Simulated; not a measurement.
Removal energies from the francium ion Fr3+, [Hg] 6p4, by Delta-SCF beside the eigenvalue of the level emptied. Calculated with a radial shooting solver on a logarithmic mesh with Libxc functionals: scalar-relativistic Kohn-Sham, PBEsol, spin-polarised, spherical densities, finite nucleus; Fermi nuclear charge, rms radius of each element as measured or else 0.836 A^(1/3) + 0.57 fm. Open shells are filled with parallel spins first.

removed from                  final configuration  Delta-SCF (eV)  -eigenvalue (eV)
6p                                       [Hg] 6p3          40.792            35.967
6s                         [Xe] 4f14 5d10 6s1 6p4          59.688            53.907
5d                          [Xe] 4f14 5d9 6s2 6p4          93.758            85.157
5p            [Kr] 4d10 4f14 5s2 5p5 5d10 6s2 6p4          181.00            171.31

Run times: 5 timed runs behind this took 0.28 to 0.31 s of wall time each (median 0.29 s), on one thread (processor not recorded).
